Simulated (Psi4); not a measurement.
Input for Psi4:
```
memory 2 GB

molecule mol {
-1 1
  F    -0.000000   -0.000000   -1.140698
  H     0.000000    0.000000    0.000000
  F     0.000000    0.000000    1.140698
}

set basis 6-31g
set reference rhf

energy('scf')
print_variables()
```

### Question
What does this run give for the total energy, number of basis functions, nuclear repulsion energy?

### Answer

total energy: -199.4296 Eh
number of basis functions: 20
nuclear repulsion energy: 27.1385 Eh

The highest occupied orbital lies at -0.222 Eh, so the extra electron of this anion (bifluoride) is bound at this level.
